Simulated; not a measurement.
Energy profile

The step: CH₅GaOS ([CH3][O][GaH][SH]) → CH₄O ([CH3][OH]) + GaHS ([S][GaH]) (still joined by a long Ga–O bond); bonds formed: O2–H5; bonds broken: S4–H5; bonds weakened to dative contacts: Ga1–O2 (atoms numbered as in the saddle structure below).

| atom | x (Å) | y (Å) | z (Å) |
| --- | --- | --- | --- |
| Ga1 | -0.7425 | -0.2112 | 1.5753 |
| O2 | 0.5375 | 0.0400 | 0.1493 |
| C3 | 0.4423 | -0.2586 | -1.2281 |
| S4 | -0.5431 | 1.8732 | 1.8532 |
| H5 | 0.3183 | 1.2111 | 0.6095 |
| H6 | -1.2878 | -1.6293 | 1.8341 |
| H7 | 1.3681 | 0.0375 | -1.7260 |
| H8 | -0.3951 | 0.2709 | -1.6965 |
| H9 | 0.3023 | -1.3336 | -1.3707 |

Electronic energies by CCSD(T) at an estimated basis limit (MP2 extrapolated from triple and quadruple zeta, plus CCSD(T) − MP2 in triple zeta), on PBE0-D4/def2-TZVP structures; CH$_{5}$GaOS, singlet; no counterpoise correction. Program: an electronic-structure code. Basis: def2-TZVPP and def2-QZVPP. Cores are frozen in the correlated methods. Filled d shells of the heavier atoms are correlated. The def2 sets are not built for correlating such inner shells, so the correlated values are less sure here. Extrapolation: Hartree–Fock as exp(−7.88 √X), correlation as X^−2.97.

Q: Give the profile in kJ/mol, counted from the start structure. (Judge from chemistry; the value comes from the calculation.)

A: Computed:
```tsv
point	kJ/mol
start structure	0.0
saddle	114.9
end structure	64.4
separated: GaHS (linked as [S][GaH]; Ga1, S4, H6; singlet) + CH$_{4}$O (linked as [CH3][OH]; O2, C3, H5, H7, H8, H9; singlet)	128.6
```

The T1 diagnostic stays at or below 0.019.

For scale, one of the runs: CCSD(T)/def2-TZVPP, 222 basis functions, launched by `dft run in.yaml --threads 4 --pin off --events-out ev --progress --plain --max-ram 9574MiB`. The run took 2.3 min on 4 CPU threads of an Intel Xeon (shared host), with 3.4 GiB of host memory at its peak.
